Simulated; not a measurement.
Results of a calculation; reference values are marked as such.
Problem. At LIII, configuration [Ar] 3d10 4s2 4p3 (the NIST ground configuration). Level of theory: non-relativistic Kohn-Sham, LB94 model potential, spin-polarised, spherical densities, point nucleus; open shells are filled with parallel spins first (spin-orbit coupling, left out, can overturn this in heavy ions); relativity is left out, which matters for an element this heavy (a radial shooting solver on a logarithmic mesh with Libxc functionals). Some entries of the table are withheld. Estimate them.

| orbital | occ. | eigenvalue (eV) | <1/r> (bohr^-1) |
|---|---|---|---|
| 1s up | 1 | -88212.64 | 84.48 |
| 1s down | 1 | -88212.53 | 84.49 |
| 2s up | 1 | -17343.06 | 20.00 |
| 2s down | 1 | -17341.26 | 20.00 |
| 2p up | 3 | -16844.68 | 20.05 |
| 2p down | 3 | -16841.43 | 20.04 |
| 3s up | 1 | -6206.502 | 7.965 |
| 3s down | 1 | -6206.437 | 7.955 |
| 3p up | 3 | -5972.492 | 7.927 |
| 3p down | 3 | -5971.725 | 7.919 |
| 3d up | 5 | -5543.525 | 7.854 |
| 3d down | 5 | -5542.498 | 7.850 |
| 4s up | 1 | (1) | (2) |
| 4s down | 1 | (3) | (4) |
| 4p up | 3 | -2999.897 | 4.032 |
| 4p down | 0 | -2993.945 | 4.056 |

Solution. 
(1) 4s up eigenvalue (eV): -3104.202
(2) 4s up <1/r> (bohr^-1): 4.071
(3) 4s down eigenvalue (eV): -3097.383
(4) 4s down <1/r> (bohr^-1): 4.094

Timing: the run behind this took 0.22 s of wall time on one thread (processor not recorded).
